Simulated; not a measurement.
The input (input.yaml):

```yaml
crystal:
  periodic: [false, false, false]
  atoms:
    - { symbol: Ge, position_ang: [-0.259366, 0.041076, 0.342295] }
    - { symbol: H, position_ang: [0.972884, -0.0658, 1.40123] }
    - { symbol: F, position_ang: [1.74317, -0.008893, 0.363432] }
    - { symbol: H, position_ang: [-0.572913, 1.198232, -0.641883] }
    - { symbol: Cl, position_ang: [-0.883375, -1.711313, -0.757074] }
basis:
  gaussian: { orbitals: def2-SVP }
hamiltonian:
  xc: pbe0
md:
  timestep: 0.5
  n_steps: 200
  ensemble: nve
  temperature: 300.0
  initial_velocities: maxwell_boltzmann
  seed: 11831
```

Launched with:

```bash
$ dft run input.yaml --threads 1 --pin off --max-ram 2048MiB --backend cpu --events-out ev --progress --plain --runs-dir out
```

Hardware: 1 thread of Intel(R) Xeon(R) Platinum 8488C (Sapphire Rapids), with other jobs on the host.

Roughly how long does this run take, and how much memory?

5.7 min, with a peak of 0.16 GiB, for 201 ionic steps.
